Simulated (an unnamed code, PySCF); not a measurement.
Reaction 2 R1 → P1, each structure at its B3LYP-D3(BJ)/def2-TZVP stationary point, reached from a drawn start (curvature not checked).
R1, H2O (SMILES O) (charge 0, multiplicity 1):
```csv
atom,x (Å),y (Å),z (Å)
O,0.0072,0.3896,0.0000
H,-0.7685,-0.1807,0.0000
H,0.7613,-0.2089,0.0000
```
P1, H4O2 (SMILES O.O) (charge 0, multiplicity 1, Z-matrix in Å and degrees):
```
O
H 1 0.9636
H 1 0.9636 2 105.72
H 1 1.9313 2 109.20 3 117.35
O 4 0.9707 1 172.60 2 -57.76
H 5 0.9616 4 105.41 1 -179.81
```

P less R. No zero-point or thermal terms. One arrangement of each flexible species, with no search for the lowest. No counterpoise correction.

Cores are frozen in the correlated methods. CBS: X⁻³ extrapolation of the correlation energy, Hartree–Fock from the larger set.

The values were computed with the unnamed code (Gaussian basis) for Hartree–Fock, density functionals and correlated methods; PySCF for the D3/D4 terms. All values are computed, each at the level named.

PBE/def2-TZVPPD gives -5.07 kcal/mol for the reaction energy.

Question: Predict the shift from PBE, with its sign, for: PBE-D3(BJ)/def2-TZVPPD, r2SCAN/def2-TZVPPD, B3LYP/def2-TZVPPD, wB97M-V/def2-TZVPPD, B2PLYP/def2-TZVPPD, MP2/CBS(aug-cc-pVTZ, aug-cc-pVQZ), MP2/CBS(aug-cc-pVTZ, aug-cc-pVQZ) + ΔCCSD(T)/aug-cc-pVTZ.

Answer: PBE-D3(BJ)/def2-TZVPPD -0.42; r2SCAN/def2-TZVPPD -0.10; B3LYP/def2-TZVPPD 0.53; wB97M-V/def2-TZVPPD 0.08; B2PLYP/def2-TZVPPD 0.28; MP2/CBS(aug-cc-pVTZ, aug-cc-pVQZ) 0.03; MP2/CBS(aug-cc-pVTZ, aug-cc-pVQZ) + ΔCCSD(T)/aug-cc-pVTZ 0.00 kcal/mol. 4 of 7 lie above PBE; the widest gap is to B3LYP/def2-TZVPPD.

The unnamed code is a program for electronic structure.
